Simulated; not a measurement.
The structure below was handed to an optimiser as a first guess. [IF4]+, start shape: tetrahedral.

```xyz
5

I      0.0000     0.0000     0.0000
F      0.0000     0.0000     1.9658
F      1.8534     0.0000    -0.6553
F     -0.9267     1.6051    -0.6553
F     -0.9267    -1.6051    -0.6553
```
Charge +1, spin multiplicity 1.

Q: Where does a relaxation with B3LYP (VWN5)-D3(BJ)/def2-TZVP with def2 ECPs, restricted take it?

A: After 3 energy evaluations the energy has fallen by 6.89 kcal/mol and the intended bonds are there, in a shape that is tetrahedral. The end point (Td): saddle of order 3, 158i, 158i, 158i cm⁻¹. The lowest imaginary mode moves mainly F2, F4, F5, F3. The symmetry of the start probably held the run here.
Followed downhill from there, the structure relaxes by a further 36.2 kcal/mol and now the bonds are those of the previous point, in a shape that is four-coordinate with largest angles of 165° and 102° (now against before: F–I 1.81/1.86 against 1.89 Å; sorted bond angles differing by up to 55°). The end point (C2v): minimum.

Final distances I1–F2 1.858 Å, I1–F3 1.858 Å, I1–F4 1.812 Å, I1–F5 1.812 Å; angles at I1 85, 85, 85, 85, 102, 165°.

Bonds are judged by distance (1.2 times the sum of covalent radii, 1.32 for bridging hydrogen, 1.5 where pieces are held stiffly; atoms across a flat four-ring of two O, N, S or halogen bridges, and doubly bridged s-block atoms, are not joined).
